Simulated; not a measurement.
Species: Yb3+. Configuration: [Xe] 4f12 6p1 (not the ground configuration).

Calculated with a radial shooting solver on a logarithmic mesh with Libxc functionals: scalar-relativistic Kohn-Sham, r2SCAN, spin-polarised, spherical densities, finite nucleus; open shells are filled with parallel spins first (spin-orbit coupling, left out, can overturn this in heavy ions); meta-GGA in the generalised Kohn-Sham scheme; Fermi nuclear charge, rms radius 5.3108 fm.

Energy parts (hartree):
| part | energy |
|---|---|
| total | -14057.1669 |
| kinetic | 15316.7752 |
| electron-nucleus | -34489.3348 |
| Hartree | 5406.9366 |
| exchange-correlation | -291.5439 |

Orbitals (lengths in bohr, moments of r in powers of bohr):
| orbital | occ. | eigenvalue (hartree) | <1/r> |
|---|---|---|---|
| 1s up | 1 | -2254.897 | 80.62 |
| 1s down | 1 | -2254.896 | 80.62 |
| 2s up | 1 | -384.3744 | 18.81 |
| 2s down | 1 | -384.3740 | 18.81 |
| 2p up | 3 | -338.8636 | 17.26 |
| 2p down | 3 | -338.8626 | 17.26 |
| 3s up | 1 | -88.39340 | 6.960 |
| 3s down | 1 | -88.34529 | 6.962 |
| 3p up | 3 | -74.60697 | 6.472 |
| 3p down | 3 | -74.55865 | 6.474 |
| 3d up | 5 | -57.79320 | 6.120 |
| 3d down | 5 | -57.75611 | 6.122 |
| 4s up | 1 | -19.02909 | 2.936 |
| 4s down | 1 | -18.93276 | 2.935 |
| 4p up | 3 | -14.47154 | 2.684 |
| 4p down | 3 | -14.37652 | 2.682 |
| 4d up | 5 | -8.44249 | 2.378 |
| 4d down | 5 | -8.34803 | 2.376 |
| 4f up | 7 | -1.81828 | 1.849 |
| 4f down | 5 | -1.72983 | 1.837 |
| 5s up | 1 | -3.56167 | 1.142 |
| 5s down | 1 | -3.52091 | 1.132 |
| 5p up | 3 | -2.43496 | 0.9746 |
| 5p down | 3 | -2.40786 | 0.9664 |
| 5d up | 0 | -1.11009 | 0.6769 |
| 5d down | 0 | -1.07645 | 0.6901 |
| 5f up | 0 | -0.38698 | 0.2887 |
| 6s up | 0 | -1.01514 | 0.4416 |
| 6s down | 0 | -0.92575 | 0.4589 |
| 6p up | 1 | -0.78001 | 0.3747 |

The highest occupied level is 6p up at -21.225 eV. The configuration is held as typed, so some empty levels lie below it. The density falls to 0.001 e/bohr^3 at r = 4.26 bohr. The spin density at the nucleus is 5.98 e/bohr^3 (1s -0.19, 2s -0.32, 3s -10.11, 4s 3.89, 5s 12.71). Summed over all electrons, <r^2> = 41.98 bohr^2, which gives a Langevin (diamagnetic) susceptibility term of -33.2 x 10^-6 cm^3/mol. The electron density at the nucleus is 1.085e+06 e/bohr^3 (large components only).

Timing: the calculation behind this took 0.36 s (wall time) on one thread (processor not recorded).
